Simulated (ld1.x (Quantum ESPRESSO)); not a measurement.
## Building the RRKJ potential for ytterbium (Yb) (PBE, fully relativistic).

Yb (Z = 70), norm-conserving RRKJ (Kleinman–Bylander form), made with ld1.x (Quantum ESPRESSO) 7.5 (PBE, fully relativistic). Core [Kr] 4d10 4f14, reference 5s2 5p6 5d0 6s1 6p0 (charge +1). Waves: 5s (bound): rc 1.65 bohr; 5p (bound): rc 1.50 bohr; 5d (bound, empty): rc 2.95 bohr. Local part: all-electron potential smoothed inside 2.55 bohr (lloc = -2). Core correction: Bessel-smoothed model core, default radius (core density twice the valence density). rho0 = 0.001.

Open shells are filled in proportion to 2j + 1 (rel_dist='average').

Occupied shells without a wave of their own: 6s. They enter only through the test configuration that unscreens the potential, and ld1.x also counts them in the model core charge.

All-electron outer shells of the reference configuration (PBE, scalar-relativistic, ld1.x):

```
shell  level (eV)  outermost node (bohr)  outermost maximum (bohr)
   5s      -61.73                   0.58                      1.07
   5p      -34.22                   0.62                      1.24
   4f       -9.74                      –                      0.49
   6s       -9.28                   1.46                      3.05
   5d       -6.46                   0.70                      1.97
   6p       -5.53                   1.78                      4.06
```

Problem. Does this generation succeed?

Solution. No. ld1.x (Quantum ESPRESSO) 7.5 stopped with "compute_phi: phi has nodes before r_c": the RRKJ expansion in Bessel functions gave a pseudo-wave with a node inside its radius. Before that it printed "This function has    1 nodes for 0 < r <    1.494".

The run behind this lasted 0.76 s of wall time on one thread (processor not recorded).
